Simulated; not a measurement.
Species: the rubidium ion Rb3+. Configuration: [Ar] 3d10 4s2 4p4.

Method: scalar-relativistic Kohn-Sham, LDA (Slater exchange, Perdew-Wang correlation), spin-polarised, spherical densities, finite nucleus; open shells are filled with parallel spins first (spin-orbit coupling, left out, can overturn this in heavy ions); Fermi nuclear charge, rms radius 4.2036 fm; computed with a radial shooting solver on a logarithmic mesh with Libxc functionals.

Energy parts (eV):
part                       energy
total                  -80953.731
kinetic                 82884.643
electron-nucleus      -194020.767
Hartree                 32795.580
exchange-correlation    -2613.186

Orbitals (lengths in bohr, moments of r in powers of bohr):
orbital  occ.  eigenvalue (eV)   <1/r>
1s up       1        -15046.35   37.83
1s down     1        -15046.12   37.83
2s up       1        -2041.504   8.421
2s down     1        -2041.347   8.420
2p up       3        -1815.603   8.236
2p down     3        -1815.385   8.236
3s up       1        -332.7067   2.805
3s down     1        -332.4081   2.806
3p up       3        -260.2355   2.654
3p down     3        -259.9010   2.655
3d up       5        -139.9032   2.393
3d down     5        -139.5134   2.396
4s up       1         -65.0960  0.9667
4s down     1         -63.1116  0.9673
4p up       3         -47.7764  0.8457
4p down     1         -45.8461  0.8414

The highest occupied level is 4p down at -45.846 eV. The electron density at the nucleus is 5.554e+04 e/bohr^3 (large components only). The spin density at the nucleus is -0.6651 e/bohr^3 (1s -0.3766, 2s 0.0659, 3s -0.0944, 4s -0.2600). The density falls to 0.001 e/bohr^3 at r = 3.20 bohr. Summed over all electrons, <r^2> = 21.69 bohr^2, which gives a Langevin (diamagnetic) susceptibility term of -17.2 x 10^-6 cm^3/mol.

The run behind this took 0.14 s of wall time on one thread (processor not recorded).
